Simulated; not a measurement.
Reactions of CH7NOSSi, SMILES `CO[SiH](N)S`.

Calculated with an electronic-structure code (gas phase, PBE0-D4/def2-TZVP geometries, no zero-point term in ΔE). CCSD(T)/CBS adds triple-zeta CCSD(T) − MP2 to the extrapolated MP2 energy (def2 sets, frozen cores). This one scheme is used for every species. Functionals use def2-TZVPP. One conformer a species, not always the lowest.

```
                                                                         reaction  r2SCAN-D4 (eV)  ωB97X-V (eV)  B2PLYP (eV)
                              `CO[SiH](N)S` + silanol → `CO[SiH](N)O[SiH3]` + H₂S           -0.67         -0.70        -0.73
                                                 `CO[SiH](N)S` → `NS` + `CO[SiH]`            4.51          4.36         4.22
`CO[SiH](N)S` + `C[Si@H](N)[Si@@H](N)F` → `CO[Si@@H](N)[Si@H](N)F` + `C[SiH](N)S`            0.01          0.01         0.01
                                                    `CO[SiH](N)S` → `CS[SiH](N)O`           -0.41         -0.37        -0.38
                                           `CO[SiH](N)S` + H₂ → `CO[SiH2]N` + H₂S            0.58          0.49         0.45
                                       `CO[SiH](N)S` + H₂O → `N[SiH](O)S` + CH₃OH            0.02          0.02         0.01
                                                   `CO[SiH](N)S` → `NC(O)S[SiH3]`            2.51          2.50         2.59
                  `CO[SiH](N)S` + `[SiH]O[SiH3]` → `CO[SiH](N)O[SiH3]` + `[SiH]S`           -0.59         -0.48        -0.52
                                        `CO[SiH](N)S` + H₂O → `CO[SiH](O)S` + NH₃           -0.47         -0.46        -0.48
                                                   `CO[SiH](N)S` → `NC(O)[SiH2]S`            2.31          2.27         2.37
```

(1) Give the CCSD(T)/CBS values in the same order. (An estimate is asked.)

Largest T1 diagnostic: 0.016, for `[SiH]S`.

Results:

(1) The program gave: -0.72, 4.37, 0.01, -0.43, 0.52, 0.06, 2.57, -0.53, -0.43, 2.35 eV.

Wall times of runs on species here (2 to 16 atoms): PBE0-D4/def2-TZVPP single point (21 runs), 0.05 to 6 s each on 2 to 4 threads, plus one NVIDIA H100 GPU for 3 of the runs; PBE0-D4/def2-TZVP vibrational analysis (14 runs), 0.15 s to 3.7 min each on 2 to 4 threads, plus one NVIDIA H100 GPU for one of the runs. They ran on various AMD EPYC, Arm Neoverse and Intel Xeon processors (where recorded). Some hosts and some GPUs were shared with other jobs. The program was a development build.
